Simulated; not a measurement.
Trial structure: SnH3 (intended: SMILES [SnH3]), every atom displaced at random, sigma 0.20 A.

```xyz
4

Sn     0.2890    -0.0359    -0.5409
H      0.4572    -0.2168     1.6668
H     -0.3864     1.2421     0.0418
H     -0.3599    -0.9893    -1.1677
```
Charge 0, spin multiplicity 2.

The numbers are results of frozen-core CCSD(T)/def2-TZVP with def2 ECPs, unrestricted, not measurements.

After 7 energy evaluations the energy has fallen by 80.1 kcal/mol and the intended bonds are there. Against the start: Newly counted as bonds: Sn1–H2 (2.22 → 1.71 Å). The end point (C3v): minimum.

Final geometry:
```xyz
4

Sn     0.3776     0.0749    -0.1538
H      0.5354    -0.5007     1.4435
H     -0.5213     1.5237    -0.1664
H     -0.3918    -1.0978    -1.1233
```

At the end point <S²> of the reference = 0.75. Frozen orbitals beyond the core potentials: 4. Spin–orbit coupling is left out, which matters for heavy atoms. Bonds are judged by distance (1.2 times the sum of covalent radii, 1.32 for bridging hydrogen, 1.5 where pieces are held stiffly; atoms across a flat four-ring of two O, N, S or halogen bridges, and doubly bridged s-block atoms, are not joined).
